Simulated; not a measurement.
Calculated with an electronic-structure code (gas phase, PBE0-D4/def2-TZVP geometries, no zero-point term in ΔE). CCSD(T)/CBS adds triple-zeta CCSD(T) − MP2 to the extrapolated MP2 energy (def2 sets, frozen cores). This one scheme is used for every species. Functionals use def2-TZVPP. B3LYP here is the variant with VWN-RPA as its local correlation; programs differ in this. HSE06 is defined as in plane-wave codes. Scalar relativity is left out up to krypton. One conformer a species, not always the lowest.

`C[CH](C)[Zn][Cl]` + H–F → `C[CH](C)[Zn][F]` + HCl  (ligand exchange at a Zn–Cl bond)

`C[CH](C)[Zn][Cl]`:

```xyz
12

C     0.811   -0.937    0.665
C    -0.340   -0.023    0.258
C     0.147    1.399   -0.002
Zn   -1.344   -0.741   -1.257
Cl   -2.430   -1.518   -2.896
H     0.476   -1.945    0.921
H     1.559   -1.030   -0.128
H     1.329   -0.532    1.544
H    -1.064    0.006    1.081
H    -0.670    2.087   -0.232
H     0.856    1.442   -0.834
H     0.668    1.793    0.880
```

H–F:

Cartesian coordinates in Å:
```
F 0.029 0.305 0.343
H -0.029 -0.305 -0.343
```

`C[CH](C)[Zn][F]`:

Cartesian coordinates in Å:
```
C -0.630 1.205 -0.306
C -0.033 -0.197 -0.376
C 1.343 -0.247 0.280
Zn -1.236 -1.538 0.349
F -2.325 -2.754 1.003
H -1.587 1.281 -0.827
H -0.791 1.528 0.727
H 0.052 1.933 -0.764
H 0.080 -0.469 -1.432
H 1.819 -1.225 0.183
H 1.295 -0.007 1.346
H 2.013 0.490 -0.182
```

HCl:

Z-matrix (Å, degrees):
```
Cl
H 1 1.279
```

```
             level  ΔE (kJ/mol)  difference from CCSD(T)/CBS
       LDA (SPW92)         53.8                         -7.6
           BLYP-D4         45.1                        -16.3
         r2SCAN-D4         54.7                         -6.7
           PBE0-D4         62.8                          1.4
          B3LYP-D4         53.9                         -7.5
          HSE06-D4         63.3                          1.9
            revPBE         49.6                        -11.8
             B3LYP         50.7                        -10.7
           r2SCANh         57.8                         -3.6
           r2SCAN0         63.0                          1.6
             BHLYP         59.4                         -2.0
RPA@PBE/def2-TZVPP         50.7                        -10.7
      MP2/def2-SVP         50.7                        -10.7
     CCSD/def2-SVP         47.9                        -13.5
     HF/def2-QZVPP         65.4                          4.0
    CCSD/CBS(def2)         61.8                          0.4
       CCSD(T)/CBS         61.4                            0
```

Largest T1 diagnostic among the species: 0.014.

The D4 term adds +3.3 kJ/mol with B3LYP and +1.9 kJ/mol with PBE0; it sums over pairs of atoms, weighted by their polarisabilities, and B3LYP, whose exchange is more repulsive, gets the larger term. From PBE to PBE0 (25 % exact exchange), in def2-TZVPP and without D4, ΔE moves by +10.6 kJ/mol.

CCSD(T)/CBS has its own doubt, a few kJ/mol, so smaller differences from it don't rank the levels.

Wall times of runs on species here (2 to 12 atoms): CCSD(T)/def2-SVP single point (2 runs), 0.1 to 0.15 s each on 2 threads; CCSD(T)/def2-QZVPP single point (2 runs), 0.75 to 0.95 s each on 2 threads; BLYP-D4/def2-TZVPP single point (4 runs), 0.15 to 3.8 s each on 2 to 8 threads; r2SCAN-D4/def2-TZVPP single point (4 runs), 0.5 to 6.5 s each on 2 to 8 threads; B3LYP-D4/def2-TZVPP single point (4 runs), 0.25 to 8.6 s each on 2 to 8 threads; PBE0-D4/def2-TZVP vibrational analysis (4 runs), 1.2 s to 3.1 min each on 2 to 8 threads. They ran on Arm Neoverse V1 or Intel Xeon Platinum 8488C (where recorded). Some hosts were shared, so the times are rough. The program was a development build.
